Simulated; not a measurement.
Results of a calculation; reference values are marked as such.
The niobium ion Nb2+, configuration [Kr] 4d3. Code: a radial shooting solver on a logarithmic mesh with Libxc functionals. Model: Dirac Kohn-Sham, LDA (Slater exchange, Perdew-Wang correlation), spin-unpolarised, spherical densities, finite nucleus; open shells fill j = l - 1/2 first; Fermi nuclear charge, rms radius 4.324 fm.

Normalised radial functions P(r) = r R(r) (large component), r in bohr:

```
   r/bohr * 3d3/2 (the largest magnitude, 1.51, reaches the edge; | marks zero)
 0.002102 *
 0.002759 *
 0.003621 *
 0.004753 *
 0.006239 *
 0.008189 *
  0.01075 *
  0.01411 *
  0.01852 *
  0.02431 |*
   0.0319 |*
  0.04188 | *
  0.05497 |    *
  0.07215 |       *
  0.09546 |              *
   0.1253 |                       *
   0.1645 |                                  *
   0.2159 |                                             *
   0.2834 |                                                     *
   0.3719 |                                                      *
   0.4882 |                                              *
   0.6408 |                                *
   0.8411 |                 *
    1.104 |       *
    1.449 | *
    1.902 *
    2.497 *
    3.277 *
    4.302 *
    5.646 *
```

3d3/2: eigenvalue -215.84 eV, 0 radial nodes, <r> = 0.431 bohr, 90 % of the charge inside 0.692 bohr.

The run behind this took 0.14 s (wall time) on one thread of Arm Neoverse N1. The host was shared with other jobs.
